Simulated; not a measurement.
The numbers below are computed, except where a source is named.
The strontium ion Sr4+, configuration [Ar] 3d10 4s2 4p4 (the NIST ground configuration). Code: a radial shooting solver on a logarithmic mesh with Libxc functionals. Model: Dirac Kohn-Sham, PBE, spin-unpolarised, spherical densities, point nucleus; open shells fill j = l - 1/2 first.

Normalised radial functions P(r) = r R(r) (large component), r in bohr:

```
   r/bohr * 3p1/2, o 4s1/2, + 4p3/2 (the largest magnitude, 1.44, reaches the edge; | marks zero, & curves that meet)
 0.002218                             &o
 0.003283                             &o
 0.004819                             & o
 0.007132                             +* o
  0.01056                             +* o
   0.0155                             |+* o
  0.02293                             |+  &
  0.03394                             |  &    *
  0.04983                             o   +       *
  0.07375                         o   |    +         *
   0.1091                       o     |    +         *
   0.1602                         o   | +   *
   0.2371                 *       +   |   o
   0.3509  *                 +        |         o
   0.5152  *                     +    |    o
   0.7625              *    o         |      +
    1.128          o              *   |                +
    1.657               o             *              +
    2.452                         o   *     +
    3.629                             &+
```

3p1/2: eigenvalue -310.72 eV, 1 radial node at r = 0.185 bohr, <r> = 0.491 bohr, 90 % of the charge inside 0.746 bohr. 4s1/2: eigenvalue -84.028 eV, 3 radial nodes at r = 0.0499, 0.203, 0.592 bohr, <r> = 1.30 bohr, 90 % of the charge inside 1.88 bohr. 4p3/2: eigenvalue -64.083 eV, 2 radial nodes at r = 0.182, 0.614 bohr, <r> = 1.45 bohr, 90 % of the charge inside 2.13 bohr.

Timing: the run behind this took 0.14 s of wall time on one thread (processor not recorded).
